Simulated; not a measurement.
Program: an electronic-structure code.

input.yaml

```yaml
crystal:
  periodic: [false, false, false]
  atoms:
    - { symbol: Ge, position_ang: [0.0, 0.0, 0.0] }
    - { symbol: Cl, position_ang: [0.0, 0.0, 2.57] }
    - { symbol: H, position_ang: [1.4616, 0.0, -0.5162] }
    - { symbol: H, position_ang: [-0.73, 1.2648, -0.5162] }
    - { symbol: H, position_ang: [-0.73, -1.2648, -0.5162] }
    - { symbol: F, position_ang: [-1.879, 0.0, 0.6243] }
    - { symbol: H, position_ang: [-1.4051, 0.0, 1.7575] }
basis:
  gaussian: { orbitals: def2-SVP }
hamiltonian:
  xc: b3lyp
  dispersion: d4
neb:
  order_check: false
  images: 7
  f_tol: 0.03
  max_iterations: 8
  final_atoms:
    - { symbol: Ge, position_ang: [0.0, 0.0, 0.0] }
    - { symbol: Cl, position_ang: [0.0, 0.0, 2.57] }
    - { symbol: H, position_ang: [1.4616, 0.0, -0.5162] }
    - { symbol: H, position_ang: [-0.73, 1.2648, -0.5162] }
    - { symbol: H, position_ang: [-0.73, -1.2648, -0.5162] }
    - { symbol: F, position_ang: [-1.879, 0.0, 0.6243] }
    - { symbol: H, position_ang: [-1.4051, 0.0, 1.7575] }
  initial_path: idpp
```

Run as:

```bash
$ dft run input.yaml --threads 2 --pin off --max-ram 3072MiB --backend cpu --events-out ev --progress --plain --runs-dir out
```

Q: Does this input run?

A: The program refused the input.

```
Error: invalid value for `neb.final_atoms`: is identical to crystal.atoms — the two endpoints must differ for a path to exist
```

Timing: the B3LYP-D4/def2-SVP path search behind this (7 atoms in its input) lasted 0.03 s of wall time on 2 threads of Arm Neoverse V1. The host was shared with other jobs. The program was a development build.
